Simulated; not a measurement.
Spin states of [ZrI3]+ ([I][Zr+]([I])[I]). Each multiplicity (1, 3) was relaxed separately from this start (or a copy with other small noise):

```xyz
4

Zr    -0.3401     0.3997     0.8354
I     -1.8394    -1.5578    -0.4451
I      0.1051     2.0758    -1.3559
I      2.0744    -0.9177     0.9656
```

Charge 1. Energies are electronic, without zero-point terms. Only these multiplicities were tried. The multiplicity alone is fixed; the spatial state is the one that the search reached.

Task: Give the order of the spin states from PBE/def2-TZVP with def2 ECPs (unrestricted).

Result: Singlet < triplet. The singlet lies lowest; the triplet follows 48.0 kcal/mol above it.

```tsv
state	ΔE (kcal/mol)	<S²>	point group	bonding	Hessian
singlet	0.0	0.00	C3v	same bonds, pyramidal, angles summing to 324°	minimum
triplet	48.0	2.00	D3h	same bonds, trigonal planar	very flat minimum (lowest mode 9 cm⁻¹; its symmetry is not resolved)
```

- singlet: distances Zr1–I2 2.630 Å, Zr1–I3 2.630 Å, Zr1–I4 2.630 Å; angles at Zr1 108, 108, 108°.
- triplet: distances Zr1–I2 2.715 Å, Zr1–I3 2.715 Å, Zr1–I4 2.715 Å; angles at Zr1 120, 120, 120°.

Spin–orbit coupling is left out, which matters for heavy atoms.
